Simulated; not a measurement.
`CS[Si]O[SiH3]` + H₂O → `CS[Si]O` + `O[SiH3]`  (formal hydrolysis of the Si–O bond)

Computed with an electronic-structure code on PBE0-D4/def2-TZVP structures; ΔE is electronic, products minus reactants. CCSD(T)/CBS is the MP2 limit (def2-TZVPP, def2-QZVPP) plus CCSD(T) − MP2 in def2-TZVPP, frozen cores. This one scheme is used for every species. DFT in def2-TZVPP. B3LYP here is the variant with VWN-RPA as its local correlation; programs differ in this. One conformer a species, not always the lowest.

```csv
level,ΔE (kJ/mol),difference from CCSD(T)/CBS
r2SCAN-D4,5.0,-5.3
PBE0-D4,6.8,-3.5
B3LYP-D4,11.2,0.9
PBE,-0.3,-10.6
PBE0,1.4,-8.9
MP2/def2-TZVPP,8.7,-1.6
SCS-MP2/def2-TZVPP,8.1,-2.2
CCSD(T)/def2-TZVPP,9.5,-0.8
MP2/def2-QZVPP,9.5,-0.8
SCS-MP2/def2-QZVPP,8.8,-1.5
CCSD(T)/CBS,10.3,0
```

Largest T1 diagnostic among the species: 0.014.

The D4 term adds +9.0 kJ/mol with B3LYP and +5.4 kJ/mol with PBE0; it sums over pairs of atoms, weighted by their polarisabilities, and B3LYP, whose exchange is more repulsive, gets the larger term. In def2-TZVPP, CCSD(T) changes the Hartree–Fock value by +4.6 kJ/mol (the triples alone add +0.8 kJ/mol) and MP2 changes it by +3.8 kJ/mol.

CCSD(T)/CBS has its own doubt, a few kJ/mol and more with outer-core shells, so smaller differences from it don't rank the levels.

Wall-clock times of runs on species here (3 to 11 atoms): PBE0-D4/def2-TZVPP single point (4 runs), 0.2 to 2.9 s each; PBE0-D4/def2-TZVP relaxation (4 runs), 0.8 to 48 s each. They ran on 2 to 4 threads of AMD EPYC 7R13 or Intel Xeon Platinum 8488C (where recorded). Some hosts were shared with other jobs. The program was a development build.
